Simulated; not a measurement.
V, configuration [Ar] 3d3 4d2 (not the ground configuration).

Calculated with a radial shooting solver on a logarithmic mesh with Libxc functionals: scalar-relativistic Kohn-Sham, r2SCAN, spin-polarised, spherical densities, finite nucleus; open shells are filled with parallel spins first; meta-GGA in the generalised Kohn-Sham scheme; Fermi nuclear charge, rms radius 3.6002 fm.

Energy parts (hartree):
part                       energy
total                  -948.77931
kinetic                 957.61608
electron-nucleus      -2252.51702
Hartree                 391.36611
exchange-correlation    -45.24447

Orbitals (lengths in bohr, moments of r in powers of bohr; r(max) is where P^2 peaks; r(90%) holds 90 % of the orbital's charge):
orbital,occ.,eigenvalue (hartree),<r>,r(90%),r(max),<1/r>
1s down,1,-198.1935,0.06645,0.119,0.04350,22.84
1s up,1,-198.1921,0.06645,0.119,0.04350,22.84
2s up,1,-22.70966,0.3076,0.477,0.2553,4.813
2s down,1,-22.66024,0.3071,0.476,0.2551,4.821
2p up,3,-18.95416,0.2741,0.450,0.2082,4.700
2p down,3,-18.91628,0.2735,0.449,0.2080,4.708
3s up,1,-2.99783,0.9491,1.42,0.8198,1.480
3s down,1,-2.85652,0.9518,1.43,0.8203,1.475
3p up,3,-1.99435,1.016,1.56,0.8467,1.347
3p down,3,-1.85249,1.018,1.57,0.8479,1.342
3d up,3,-0.49258,1.315,2.24,0.8914,1.007
4s up,0,-0.34983,2.984,4.46,2.532,0.4416
3d down,0,-0.34462,1.335,2.30,0.8975,1.000
4p up,0,-0.19254,3.851,5.86,3.154,0.3370
4d up,2,-0.04484,7.009,10.6,5.918,0.1807

The highest occupied level is 4d up at -1.220 eV. The configuration is held as typed, so some empty levels lie below it. Spin moment in Bohr magnetons: 5. Summed over all electrons, <r^2> = 129.6 bohr^2, which gives a Langevin (diamagnetic) susceptibility term of -103 x 10^-6 cm^3/mol. The spin density at the nucleus is -0.732 e/bohr^3 (1s 0.027, 2s -1.330, 3s 0.571). The density falls to 0.001 e/bohr^3 at r = 4.88 bohr.

The run behind this needed 0.29 s of wall time on one thread (processor not recorded).
